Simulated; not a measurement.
A set of 12 reactions (hydrogenolysis), with CCSD(T)/CBS values in kJ/mol:

```
                                              reaction     ΔE
             `CB[SiH](C)Cl` + H₂ → `B[SiH](C)Cl` + CH₄  -12.1
`[CH3][In]([CH3])[SeH]` + H₂ → `[CH3][InH][SeH]` + CH₄  -37.8
                       `BCC(C)F` + H₂ → `CC(C)F` + BH₃  -12.1
             `FCC#CC(F)(F)F` + H₂ → `FCC#CC(F)F` + H–F  -61.1
                       `CCCCSCC` + H₂ → `CCSCC` + `CC`  -59.2
               `CCOC(C)(C)C` + H₂ → `COC(C)(C)C` + CH₄  -54.8
   `[NH2][In]([Cl])[Br]` + H₂ → `[NH2][InH][Cl]` + HBr  109.5
                       `CCCCSCC` + H₂ → `CCCSCC` + CH₄  -69.2
                   `CC#CCCCCC` + H₂ → `CC#CCC` + `CCC`  -57.1
   `[NH2][In]([Cl])[Br]` + H₂ → `[NH2][InH][Br]` + HCl   90.4
              `CB[SiH](C)Cl` + H₂ → `CB[SiH2]Cl` + CH₄  -17.3
               `CC(F)C[SiH3]` + H₂ → `CCC[SiH3]` + H–F  -83.5
```

Gas-phase electronic energies from the program, PBE0-D4/def2-TZVP geometries. CCSD(T)/CBS is the MP2 limit (def2-TZVPP, def2-QZVPP) plus CCSD(T) − MP2 in def2-TZVPP, frozen cores. This one scheme is used for every species. DFT in def2-TZVPP. B3LYP here is the variant with VWN-RPA as its local correlation; programs differ in this. HSE06 is defined as in plane-wave codes. def2 core potentials past Kr. For Br, In, Se outer-core shells are correlated without core-valence functions, which leaves a few kJ/mol of doubt a bond. Scalar relativity is left out up to krypton. Each species was taken in one conformer, which may not be the lowest.

Question: Give the mean, mean absolute and largest difference (level minus CCSD(T)/CBS, kJ/mol) for: LDA (SPW92), revPBE-D4, B3LYP-D4, r2SCANh-D4, BHLYP-D4, ωB97M-V, revPBE, PBE0, r2SCANh, HSE06, MP2/def2-SVP, CCSD/def2-TZVPP, SCS-MP2/def2-QZVPP, CCSD/CBS(def2). (Estimate.)

Answer: the program gave:
| level | mean | mean absolute | largest |
| --- | --- | --- | --- |
| LDA (SPW92) | 3.4 | 12.0 | 24.6 |
| revPBE-D4 | 5.1 | 6.5 | 14.3 |
| B3LYP-D4 | -1.8 | 5.2 | 11.4 |
| r2SCANh-D4 | 1.1 | 5.5 | 18.8 |
| BHLYP-D4 | -4.8 | 7.1 | -14.0 |
| ωB97M-V | -0.1 | 5.1 | 14.0 |
| revPBE | -6.6 | 9.2 | -20.8 |
| PBE0 | -5.7 | 7.5 | -14.0 |
| r2SCANh | -0.6 | 6.5 | 18.3 |
| HSE06 | -5.6 | 7.4 | -14.0 |
| MP2/def2-SVP | 2.9 | 6.3 | 31.2 |
| CCSD/def2-TZVPP | -5.6 | 6.1 | -10.5 |
| SCS-MP2/def2-QZVPP | -1.1 | 1.8 | -4.4 |
| CCSD/CBS(def2) | -4.1 | 4.1 | -5.7 |

The largest T1 diagnostic in the set is 0.014, for `[NH2][InH][Cl]` (customary mark 0.02).

CCSD(T)/CBS is a level of theory with its own doubt, and the functionals carry their triple-zeta basis error, so these figures describe this set and don't rank the functionals.

Wall times of runs on species here (2 to 22 atoms): revPBE-D4/def2-TZVPP single point (29 runs), 0.1 to 15 s each on 2 to 4 threads, plus one NVIDIA H100 GPU for 5 of the runs; B3LYP-D4/def2-TZVPP single point (29 runs), 0.1 to 11 s each on 2 to 4 threads, plus one NVIDIA H100 GPU for 5 of the runs; wB97M-V/def2-TZVPP single point (29 runs), 0.15 to 18 s each on 2 to 4 threads, plus one NVIDIA H100 GPU for 5 of the runs; PBE0-D4/def2-TZVP vibrational analysis (24 runs), 0.15 s to 3.9 min each on 2 to 4 threads. They ran on various AMD EPYC, Arm Neoverse and Intel Xeon processors (where recorded). Some hosts and some GPUs were shared, and the program was a development build.
